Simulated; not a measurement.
```yaml
crystal:
  periodic: [false, false, false]
  atoms:
    - {symbol: Mn, position_ang: [0.709098, -0.236068, -1.345190]}
    - {symbol: F, position_ang: [1.376707, -1.269968, -2.592496]}
    - {symbol: F, position_ang: [0.148926, 1.298207, -0.343070]}
    - {symbol: Mn, position_ang: [-0.675591, 0.408024, 1.285726]}
    - {symbol: F, position_ang: [-1.477974, 0.950773, 2.791293]}
    - {symbol: F, position_ang: [-0.081165, -1.150969, 0.203736]}
basis:
  gaussian: {orbitals: def2-SVP, initial_orbitals: start.molden}
magnetization: {spin_polarized: true, initial_magnetization: 8}
hamiltonian: {xc: {name: LC-wPBE, parameters: {omega: 0.15}}}
scf: {omitted_lower_state_checks: [starts]}
output: {orbitals: {seedname: orbitals}}
```

The file start.molden holds the orbitals of an earlier run on this structure, at another level or in another basis.

```sh
$ dft run in.yaml --threads 4 --pin off --events-out ev --progress --plain --max-ram 8704MiB
```

It prints (some lines left out):

```
Error: YAML parse error: error: line 13 column 19: hamiltonian.xc: the parameter omega has a unit: it is given as 0.15/bohr or 0.15/angstrom
11 |   gaussian: {orbitals: def2-SVP, initial_orbitals: start.molden}
12 | magnetization: {spin_polarized: true, initial_magnetization: 8}
13 | hamiltonian: {xc: {name: LC-wPBE, parameters: {omega: 0.15}}}
14 | scf: {omitted_lower_state_checks: [starts]}
15 | output: {orbitals: {seedname: orbitals}}
```

Question: Can the result of this run be used?

Answer: No. The program refused the input. The range parameter needs its unit, as in omega: 0.15/bohr.

Time and hardware: the run behind this (6 atoms in its input) lasted 0.05 s of wall time on 4 threads of Arm Neoverse V1. The host was shared, so the time is rough. The program was a development build.
